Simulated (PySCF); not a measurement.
Geometry (Å), atoms numbered from 1 in this order:
```xyz
7

Sn   -0.004   -0.002   -1.176
N    -0.009    0.020    0.843
C     0.006    0.006    2.039
O     0.017   -0.005    3.212
H     1.638   -0.003   -1.639
H    -0.827    1.414   -1.654
H    -0.821   -1.430   -1.626
```

[PySCF 2.14.0 with density-fitted response routines: PBE0-D3(BJ)/def2-SVP structure; shielding tensors at B3LYP/pcSseg-1 (def2-TZVP on Sn) (GIAO); averaged over atoms made equivalent by symmetry, fast rotation or ring inversion; one conformer; no solvent model; scalar relativity only through the core potential]

References, each an isolated molecule treated in the same way: $^{13}$C (σref 179.24) and $^{1}$H (σref 31.38) vs TMS; $^{15}$N (σref 263.54) against NH3; H2O for $^{17}$O (σref 334.04).

```csv
atoms,nucleus,count,δ (ppm)
O4,$^{17}$O,1,?
N2,$^{15}$N,1,?
C3,$^{13}$C,1,129.1
H5/H6/H7,$^{1}$H,3,5.48
```

Question: Complete the table.

Answer: 
- N2: 22.1 ppm, heterocumulene nitrogen
- O4: 131.8 ppm, carbonyl oxygen

Sn is described by an effective core potential, so it has no shielding of its own here; spin–orbit effects on the atoms bonded to it, which can be large, are absent, and the values of these neighbours are rough. Shifts are as computed, not scaled to solution data. Of 1211 compounds with measured shifts, 218 miss one by over three times the rms of a fit or turn the order of signals round; such compounds aren't used in these exercises. Experimental scales use liquid or dissolved standards, which lie at an offset from isolated NH3 (liquid NH3: subtract about 20 ppm) and H2O (liquid H2O: subtract about 36 ppm).

Timing: the B3LYP/pcSseg-1 Sn:def2-TZVP NMR shielding run behind this (7 atoms in its input) took 6.3 s (wall time) on one thread (processor not recorded).
